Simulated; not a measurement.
The numbers below are computed, except where a source is named.
Coherent X-ray form factor from a spherical all-electron density. Code: a radial shooting solver on a logarithmic mesh with Libxc functionals. Model: Dirac Kohn-Sham, revPBE, spin-unpolarised, spherical densities, point nucleus.

| sin(theta)/lambda (1/angstrom) | f0 (electrons) |
|---|---|
| 0.05 | 90.074 |
| 0.1 | 87.480 |
| 0.15 | 83.690 |
| 0.2 | 79.274 |
| 0.25 | 74.727 |
| 0.3 | 70.377 |
| 0.4 | 62.771 |
| 0.5 | 56.561 |
| 0.6 | 51.344 |
| 0.8 | 42.903 |
| 1 | 36.449 |
| 1.25 | 30.229 |
| 1.5 | 25.272 |
| 2 | 18.343 |

The species is in the configuration that NIST lists as its ground one. Which atom or ion scatters so?

Answer. The plutonium ion Pu3+, [Rn] 5f5. Extrapolating in s^2 from the first two rows gives f0(0) = 90.9, near the electron count 91; among species with that count, the fall with angle is slower the higher Z, and the table is that of Z = 94; from so few rows the species is fixed only to a neighbour or two.

Time and hardware: the run behind this needed 0.24 s of wall time on one thread (processor not recorded).
